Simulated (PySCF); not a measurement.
CH3BO, neutral, multiplicity 1. Atoms are numbered in the order given.

```xyz
6

B      0.0000     0.0000    -1.3296
H     -1.0163    -0.5868    -1.6486
H      0.0000     1.1735    -1.6486
H      1.0163    -0.5868    -1.6486
O      0.0000     0.0000     1.3182
C      0.0000     0.0000     0.1747
```

Coordinates come from a PBE-D3(BJ)/def2-TZVP optimisation. The isomer is the one that the SMILES or the coordinates give; other isomers of the formula were not compared.

Calculation: PBE/def2-TZVPD run with PySCF.

Symmetry labels are those of the subgroup Cs that the program uses (full group C3v).

Question: List the valence orbital energies around the gap with their symmetry. (Estimate from the structure and the level; the computed values follow.)

Answer: 
```json
[
 {"orbital": "HOMO−7", "symmetry": "A'", "energy (eV)": "-29.66"},
 {"orbital": "HOMO−6", "symmetry": "A'", "energy (eV)": "-16.23"},
 {"orbital": "HOMO−5", "symmetry": "A'", "energy (eV)": "-13.67"},
 {"orbital": "HOMO−4", "symmetry": "A'", "energy (eV)": "-12.40"},
 {"orbital": "HOMO−3", "symmetry": "A\"", "energy (eV)": "-12.40"},
 {"orbital": "HOMO−2", "symmetry": "A'", "energy (eV)": "-9.77"},
 {"orbital": "HOMO−1", "symmetry": "A\"", "energy (eV)": "-8.30"},
 {"orbital": "HOMO", "symmetry": "A'", "energy (eV)": "-8.30"},
 {"orbital": "LUMO", "symmetry": "A\"", "energy (eV)": "-2.57"},
 {"orbital": "LUMO+1", "symmetry": "A'", "energy (eV)": "-2.57"},
 {"orbital": "LUMO+2", "symmetry": "A'", "energy (eV)": "-0.35"},
 {"orbital": "LUMO+3", "symmetry": "A'", "energy (eV)": "0.73"}
]
```
